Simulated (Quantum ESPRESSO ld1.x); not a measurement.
One sound ld1.x (Quantum ESPRESSO 7.5) input for neutral americium gives E = -30375.704 hartree in 34 iterations:

```
 &input
    zed=95.0,
    iswitch=1,
    rel=1,
    lsd=1,
    dft='PW',
    config='[Rn] 5f7 7s2',
    verbosity='high',
    prefix='ld1',
    max_out_wfc=37,
    file_charge='ld1.rho',
 /
```

Changed or added lines, one case at a time, and what came of them:

- iswitch=0: refused. The program stops in ld1_readin with "wrong iswitch": iswitch takes 1 to 4.
- zed=0.0: crashed. A zed of zero is read as not set; no element symbol is given either, so there is no nucleus and the run dies.
- config='[Rn] 5f7 7s2 1p1': refused. The program stops in el_config with "main/angular quantum number mismatch": l must be smaller than n.
- dft='PW91': silently wrong. The run ends normally, but in this build (ld1.x 7.5) Etot and Exc of a spin-polarised run lack the gradient corrections of exchange and correlation and come out near their LSDA values (nitrogen, PBE: -54.132 hartree against -54.536 from two other codes). The eigenvalues and orbitals are those of the GGA; the energies must not be used.
- xmin=-1.0: refused. The program stops in ld1_readin with "wrong xmin": xmin is refused above -2.
- dft='M06L': refused. The program stops in ld1_setup with "meta-GGA not implemented for LSDA": ld1.x has meta-GGAs only without spin and for rel = 0 or 1.
- relpert=.true. (without lsd): refused. The program stops in ld1_readin with "perturbative SO-splitting for AE calculations with rel=0 only": the perturbative correction needs rel = 0.
